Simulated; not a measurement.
Q: These are the eigenvalues of the occupied orbitals of an atom or ion with whole-number occupations (eV). All-electron calculation, Dirac Kohn-Sham, BLYP, spin-unpolarised, spherical densities, finite nucleus; Fermi nuclear charge, rms radius of each element as measured or else 0.836 A^(1/3) + 0.57 fm. Program: a radial shooting solver on a logarithmic mesh with Libxc functionals.

| orbital | eigenvalue |
|---|---|
| 1s1/2 | -104073.4 |
| 2s1/2 | -19241.12 |
| 2p1/2 | -18547.41 |
| 2p3/2 | -15471.40 |
| 3s1/2 | -4892.732 |
| 3p1/2 | -4574.532 |
| 3p3/2 | -3874.280 |
| 3d3/2 | -3356.594 |
| 3d5/2 | -3211.329 |
| 4s1/2 | -1320.125 |
| 4p1/2 | -1178.169 |
| 4p3/2 | -999.6507 |
| 4d3/2 | -769.6714 |
| 4d5/2 | -736.4682 |
| 4f5/2 | -435.3676 |
| 4f7/2 | -427.0880 |
| 5s1/2 | -396.7580 |
| 5p1/2 | -343.2789 |
| 5p3/2 | -302.7297 |
| 5d3/2 | -223.2208 |
| 5d5/2 | -217.0269 |

Which element is it, and in what charge state? The configuration may be excited. Open shells, if any, fill j = l - 1/2 first.

A: Z = 88, radium, charge +11: Ra11+ in [Xe] 4f14 5d9. The list shows which subshells hold electrons but not how many an open one holds; the 1s level, -3824.6 hartree, gives Z - s = 87.5 by -(Z - s)^2/2, which with screening and relativity narrows Z to a few neighbours, and the depths of the outer levels then fix element, charge and occupations together.

Timing: the calculation behind this took 0.14 s on one thread (processor not recorded).
